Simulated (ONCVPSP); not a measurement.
## Before and after: ONCV potential for U (Z = 92)

| Quantity | Value |
| --- | --- |
| Element | uranium |
| Generator | ONCVPSP 4.0.1 |
| Type | optimised norm-conserving Vanderbilt (ONCV) |
| Functional | PBEsol |
| Relativity | scalar-relativistic |
| Frozen core | [Xe] 4f14 5d10 |
| Valence charge | 14 |
| Reference configuration | 5f3 6s2 6p6 6d1 7s1.75 (charge +0.25) |
| Partial waves | 6s+7s: rc 2.70 bohr, ncon 5, nbas 8, qcut 5.8 1/bohr, 2 projectors; 6p: rc 3.00 bohr, ncon 4, nbas 7, qcut 4.3 1/bohr, 2 projectors, debl 1 Ha; 6d: rc 4.00 bohr, ncon 3, nbas 8, qcut 4.8 1/bohr, 2 projectors, debl 1.4 Ha; 5f: rc 1.80 bohr, ncon 4, nbas 8, qcut 11.4 1/bohr, local |
| Local potential | the f channel |
| Core correction | Teter function, fcfact 2.25, rcfact 1.7 |

Change: d: rc 4.42.

Cutoffs: the cutoffs (Ha) at which the residual kinetic energy of the hardest occupied pseudo-wave falls to 1 and 0.1 mHa per electron; they do not see the model core or the augmentation charge, which bear on the density cutoff. Errors are all-electron minus pseudo energies relative to the spin-unpolarised reference configuration.

Problem. How do hardness, ghosts and transferability respond?

Solution. The potential gets neither clearly harder nor softer (42 Ha and 48 Ha → 42 Ha and 48 Ha); both files keep a bound ghost (p, s); the lowest positive-energy flag moves from d at 59.0 eV to d at 119.0 eV; of the 4 tests that both files solve, the error grows in 1 and shrinks in 0 by more than 15 % and 0.3 meV (median size 9.7 → 10.5 meV).

| quantity | base | changed |
| --- | --- | --- |
| cutoff, loose | 42 Ha | 42 Ha |
| cutoff, tight | 48 Ha | 48 Ha |
| loose cutoff by channel | s 11 Ha, p 4.9 Ha, d 4.8 Ha, f 42 Ha | s 11 Ha, p 4.9 Ha, d 4.5 Ha, f 42 Ha |
| bound ghosts | s, p | s, p |
| GHOST(+) flags under 300 eV | d at 59.0 eV | d at 119.0 eV |
| error for 5f3 6s2 6p6 6d1 7s2, meV [ΔE -1.22 eV] | +0.7 | +0.7 |
| error for 5f3 6s2 6p6 6d1 7s1, meV [ΔE 5.53 eV] | -3.7 | -3.8 |
| error for 5f3 6s2 6p6 6d1 7s0, meV [ΔE 17.56 eV] | -16 | -17 |
| error for 5f2 6s2 6p6 6d2 7s1, meV [ΔE 8.15 eV] | -103 | -126 |
| s: phases at 2.74 bohr within 0.05 rad from the reference energy up to (Ha; the scan ends near 5) | 3.3 | 3.3 |
| p: phases at 3.05 bohr within 0.05 rad from the reference energy up to (Ha; the scan ends near 5) | 3.1 | 3.1 |
| f: phases at 1.82 bohr within 0.05 rad from the reference energy up to (Ha; the scan ends near 5) | 1.7 | 1.7 |
| rms error of d²Exc/dni dnj with the model core, mHa | 1.72 | 1.72 |

 A true bound ghost makes a file unfit for plane-wave use even where its test errors are small: the radial tests pick states by their node count and pass the ghost by.

The phases are scanned on a grid, which can step over a narrow ghost, so a range of agreement may be shorter than given.

Time and hardware: of two timed runs behind this, the shorter took 6.7 s of wall time and the longer 7 s, on one thread (processor not recorded).
